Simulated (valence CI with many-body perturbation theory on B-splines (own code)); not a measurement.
E1 transitions of Rf73+

Level of theory: relativistic CI+MBPT: three valence electrons over a frozen Dirac-Fock core [Ar] 3d10, radial functions for each j: 11 s, 11 p, 10 d, 8 f, 5 g, 2 h, with the one-electron correlation potential Σ1 (screened to all orders), the two-electron term Σ2, the three-electron term Σ3, Breit, model QED; selected single and double excitations, second order for the rest, scaled by the run's own slope (own B-spline code, finite nucleus).

The last digits are not significant, and no measured levels were compared; by estimate large intervals hold to a few tenths of a per cent, small ones and those within an open d or f shell to about a per cent.

Lines 51 to 100 of 579 in falling wavelength, among levels below 2575.6 eV, chosen from the strongest by gf and those to the six lowest levels. Wavelengths and rates use the calculated energies. Electric multipoles are in the length gauge with retardation, E1 and E2 with the static RPA response of the core. Weak lines are less certain than strong ones. Lines between different terms over intervals too small for the method are left out, as are lines whose strength nearly cancels. Where a level lies close to another of its J and parity, the split of strength between their lines is uncertain. The highest levels of a list are the least certain.

Levels are named by their leading jj configuration (3d3/2^4 stands for four electrons in 3d with j = 3/2), which in mixed levels can hold well under half, so a name can repeat and another be missing. Letters in brackets count levels of one name in rising energy.

```tsv
λ vac (nm)	Upper	Lower	A (s⁻¹)	S (a.u.)
4.824	(4p1/2 4d3/2 4d5/2) J=9/2	(4p1/2 4p3/2 4d5/2) J=9/2	9.64e+10	5.34e-02
4.745	(4s 4p1/2 4d3/2) J=5/2	(4s 4p1/2 4p3/2) J=5/2	6.02e+10	1.91e-02
4.738	(4p1/2 4d3/2 4f5/2) J=9/2	(4p1/2 4d3/2 4d5/2) J=9/2	7.34e+10	3.85e-02
4.736	(4s 4p1/2 4d3/2) J=3/2 [a]	(4s 4p1/2 4p3/2) J=3/2 [a]	1.61e+10	3.38e-03
4.692	(4s 4p1/2 4d3/2) J=1/2	(4s 4p1/2 4p3/2) J=3/2 [b]	5.41e+09	5.52e-04
4.614	(4s 4p1/2 4d3/2) J=3/2 [b]	(4s 4p1/2 4p3/2) J=3/2 [b]	1.23e+10	2.38e-03
4.494	(4s 4p1/2 4d3/2) J=5/2	(4s 4p1/2 4p3/2) J=3/2 [a]	1.43e+09	3.85e-04
4.493	(4s^2 4d3/2) J=3/2	(4s^2 4p3/2) J=3/2	3.32e+10	5.94e-03
4.322	(4s 4p1/2 4d3/2) J=3/2 [b]	(4s 4p1/2 4p3/2) J=5/2	7.52e+08	1.20e-04
4.188	(4s 4d5/2 4f7/2) J=7/2 [a]	(4s 4d5/2^2) J=7/2	1.27e+11	3.68e-02
4.175	(4s 4p1/2 4d3/2) J=1/2	(4s 4p1/2 4p3/2) J=3/2 [a]	1.75e+10	1.26e-03
4.113	(4s 4p1/2 4d3/2) J=3/2 [b]	(4s 4p1/2 4p3/2) J=3/2 [a]	3.48e+10	4.78e-03
4.105	(4s 4p3/2 4f7/2) J=7/2 [c]	(4s 4p3/2 4d5/2) J=5/2 [b]	2.40e+11	6.54e-02
4.082	(4p1/2 4p3/2 4f7/2) J=7/2 [a]	(4p1/2 4p3/2 4d5/2) J=5/2 [b]	1.98e+11	5.31e-02
4.067	(4s 4d5/2 4f7/2) J=9/2 [a]	(4s 4d5/2^2) J=9/2	1.76e+11	5.84e-02
4.066	(4p1/2 4p3/2 4f7/2) J=9/2 [b]	(4p1/2 4p3/2 4d5/2) J=7/2 [b]	2.06e+11	6.83e-02
4.061	(4s 4p3/2 4f7/2) J=3/2	(4s 4p3/2 4d5/2) J=1/2	3.36e+11	4.44e-02
4.054	(4s 4d5/2 4f7/2) J=3/2 [a]	(4s 4d5/2^2) J=3/2	3.09e+11	4.06e-02
4.024	(4p1/2 4p3/2 4f7/2) J=3/2	(4p1/2 4p3/2 4d5/2) J=1/2	2.83e+11	3.64e-02
4.007	(4s 4p3/2 4f7/2) J=9/2 [a]	(4s 4p3/2 4d5/2) J=7/2 [a]	2.18e+11	6.94e-02
4.006	(4p1/2 4p3/2 4f7/2) J=5/2 [b]	(4p1/2 4p3/2 4d5/2) J=3/2 [b]	2.72e+11	5.17e-02
3.994	(4s 4d3/2 4f7/2) J=7/2 [b]	(4s 4d3/2 4d5/2) J=5/2 [b]	3.00e+11	7.54e-02
3.985	(4s 4d3/2 4f7/2) J=5/2 [b]	(4s 4d3/2 4d5/2) J=3/2 [b]	2.54e+11	4.76e-02
3.984	(4s 4d5/2 4f7/2) J=5/2 [a]	(4s 4d5/2^2) J=5/2	4.13e+11	7.73e-02
3.983	(4s 4d3/2 4f7/2) J=3/2	(4s 4d3/2 4d5/2) J=1/2	3.99e+11	4.98e-02
3.970	(4s 4p1/2 4f7/2) J=7/2 [b]	(4s 4p1/2 4d5/2) J=5/2 [b]	4.76e+11	1.18e-01
3.968	(4s 4p1/2 4f7/2) J=5/2	(4s 4p1/2 4d5/2) J=3/2	5.92e+11	1.10e-01
3.964	(4s 4p3/2 4f7/2) J=7/2 [a]	(4s 4p3/2 4d5/2) J=5/2 [a]	1.77e+11	4.36e-02
3.962	(4s 4p3/2 4f7/2) J=5/2 [b]	(4s 4p3/2 4d5/2) J=3/2 [b]	3.65e+11	6.72e-02
3.950	(4s 4p3/2 4f7/2) J=5/2 [a]	(4s 4p3/2 4d5/2) J=3/2 [a]	4.09e+11	7.47e-02
3.947	(4s 4d5/2 4f7/2) J=1/2	(4s 4d5/2^2) J=1/2	6.55e+11	3.98e-02
3.934	(4p1/2 4d3/2 4f7/2) J=7/2	(4p1/2 4d3/2 4d5/2) J=5/2 [a]	3.24e+11	7.79e-02
3.928	(4p1/2 4d3/2 4f7/2) J=5/2	(4p1/2 4d3/2 4d5/2) J=3/2 [a]	2.01e+11	3.61e-02
3.922	(4s^2 4f7/2) J=7/2	(4s^2 4d5/2) J=5/2	6.11e+11	1.46e-01
3.921	(4s 4d5/2 4f7/2) J=3/2 [b]	(4s 4d5/2^2) J=1/2	4.81e+11	5.72e-02
3.918	(4s 4d5/2 4f7/2) J=11/2 [a]	(4s 4d5/2^2) J=9/2	1.38e+11	4.92e-02
3.915	(4p1/2^2 4f7/2) J=7/2	(4p1/2^2 4d5/2) J=5/2	4.51e+11	1.07e-01
3.913	(4s 4d3/2 4f7/2) J=5/2 [b]	(4s 4d3/2 4d5/2) J=5/2 [b]	1.68e+11	2.98e-02
3.913	(4s 4d5/2 4f7/2) J=5/2 [b]	(4s 4d5/2^2) J=3/2	8.64e+11	1.53e-01
3.912	(4p1/2 4d3/2 4f7/2) J=9/2	(4p1/2 4d3/2 4d5/2) J=7/2 [a]	3.39e+11	1.00e-01
3.911	(4s 4p1/2 4f7/2) J=7/2 [a]	(4s 4p1/2 4d5/2) J=5/2 [a]	5.44e+11	1.29e-01
3.902	(4s 4p1/2 4f7/2) J=9/2	(4s 4p1/2 4d5/2) J=7/2	4.51e+11	1.32e-01
3.898	(4s 4d3/2 4f7/2) J=7/2 [b]	(4s 4d3/2 4d5/2) J=7/2 [b]	1.30e+11	3.03e-02
3.897	(4p1/2 4p3/2 4f7/2) J=7/2 [b]	(4p1/2 4p3/2 4d5/2) J=5/2 [a]	3.42e+11	8.00e-02
3.896	(4p1/2 4d3/2 4f7/2) J=7/2	(4p1/2 4d3/2 4d5/2) J=7/2 [a]	1.51e+11	3.52e-02
3.893	(4s 4d3/2 4f7/2) J=5/2 [a]	(4s 4d3/2 4d5/2) J=3/2 [a]	2.17e+11	3.79e-02
3.892	(4p1/2 4p3/2 4f7/2) J=5/2 [a]	(4p1/2 4p3/2 4d5/2) J=3/2 [a]	4.84e+11	8.45e-02
3.889	(4p1/2 4d5/2^2) J=5/2	(4s 4d3/2 4d5/2) J=3/2 [a]	1.78e+11	3.09e-02
3.887	(4s 4d5/2 4f7/2) J=7/2 [b]	(4s 4d5/2^2) J=5/2	7.15e+11	1.66e-01
3.884	(4s 4d5/2 4f7/2) J=9/2 [b]	(4s 4d5/2^2) J=7/2	1.50e+12	4.34e-01
```

The calculation behind this took 97 s of wall time on one thread of Arm Neoverse V2. The host was shared with other jobs.
